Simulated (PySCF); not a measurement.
Lowest triplet excitation (TDA) (eV) of eight silicon and germanium compounds: TDA-PBE beside TDA-LC-ωPBE, computed with PySCF for isolated molecules in the bases named; differences from unrounded values. The eight are the first of their class met in an unordered collection, after screening for sound electronic states; none was chosen by its value. Each molecule has one DFT geometry for both levels.

```csv
molecule,basis,TDA-LC-ωPBE
"CH9NO2Si2, SMILES O[SiH](O)CN[SiH3]",def2-SVPD,6.07
"C2H9NOSi2, SMILES [SiH3]/N=C\CO[SiH3]",def2-SVPD,3.44
"CH5N3OSi, SMILES N#CO[SiH](N)N",def2-SVPD,6.56
"CH7FOSi3, SMILES [SiH2]1[SiH2][C@@H]([SiH2]F)O1",def2-SVPD,5.49
"(1-methylcyclobutyl)silane (C5H12Si), SMILES CC1([SiH3])CCC1",def2-SVPD,7.62
"Ge(SiH3)2 (GeH₆Si₂), SMILES [SiH3][Ge][SiH3] (connectivity only; charge and spin as stated), neutral, multiplicity 1",def2-SVPD,0.85
"GeF2ClBr, SMILES [F][Ge]([F])([Cl])[Br]",def2-SVPD,5.69
"C2H14Si4, SMILES [SiH3]C([SiH3])C([SiH3])[SiH3]",def2-SVPD,7.26
```

Task: Estimate the TDA-PBE values and say how TDA-PBE differs from TDA-LC-ωPBE over the set. (The exact figures need the calculation; the answer reports its results.)

Result: 
```tsv
molecule	TDA-PBE	difference
CH9NO2Si2, SMILES O[SiH](O)CN[SiH3]	4.80	-1.27
C2H9NOSi2, SMILES [SiH3]/N=C\CO[SiH3]	3.16	-0.28
CH5N3OSi, SMILES N#CO[SiH](N)N	6.02	-0.54
CH7FOSi3, SMILES [SiH2]1[SiH2][C@@H]([SiH2]F)O1	4.52	-0.97
(1-methylcyclobutyl)silane (C5H12Si), SMILES CC1([SiH3])CCC1	6.19	-1.43
Ge(SiH3)2 (GeH₆Si₂), SMILES [SiH3][Ge][SiH3] (connectivity only; charge and spin as stated), neutral, multiplicity 1	1.01	0.16
GeF2ClBr, SMILES [F][Ge]([F])([Cl])[Br]	4.65	-1.04
C2H14Si4, SMILES [SiH3]C([SiH3])C([SiH3])[SiH3]	5.82	-1.44
```
TDA-PBE lies below TDA-LC-ωPBE in 7 and above it in 1 of the eight; the mean signed difference is -0.85 and the largest -1.44 eV.
